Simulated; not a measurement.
def2 core potentials replace the inner electrons of Sn.

Species: adamantane-like cage (HSn)3(vinylSn)O6 (charge 0, multiplicity 1), formula C2H6O6Sn4.

How many basis functions does frozen-core CCSD(T)/def2-SVP // B3LYP-D3(BJ)/def2-SVP use, how many core orbitals are frozen, and how many electrons are correlated?

246 basis functions and 24 frozen orbitals, which leaves 106 correlated electrons (filled d shells below the valence shell are correlated). Core time is of the order of hours.
